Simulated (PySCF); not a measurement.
## Db⁹⁶⁺: fine-structure interval

Db⁹⁶⁺ [He] 2s2 2p5 [2p1/2^2 2p3/2^3, M_J = 3/2] → Db⁹⁶⁺ [He] 2s2 2p5 [2p1/2^1 2p3/2^4, M_J = 1/2], as a difference of total energies. Calculation: PySCF 2.14, in an even-tempered Gaussian basis (16 s from 110 bohr⁻², ratio 2.4; 14 p from 140 bohr⁻², ratio 2.4; 5 d from 460 bohr⁻², ratio 2.6; 4 f from 690 bohr⁻², ratio 2.6); the two-component X2C-1e Hamiltonian. Correlated levels: nothing frozen; the 24 highest virtual spinors dropped. "Screened" scales the spin-orbit matrix elements by Boettger's factors to mimic the two-electron term; Breit and QED terms are absent.

| method | fine-structure interval (cm⁻¹) |
| --- | --- |
| GHF (screened spin-orbit) | 62652000 |
| GMP2 (screened spin-orbit) | 62656000 |
| GHF (bare spin-orbit) | 64305000 |
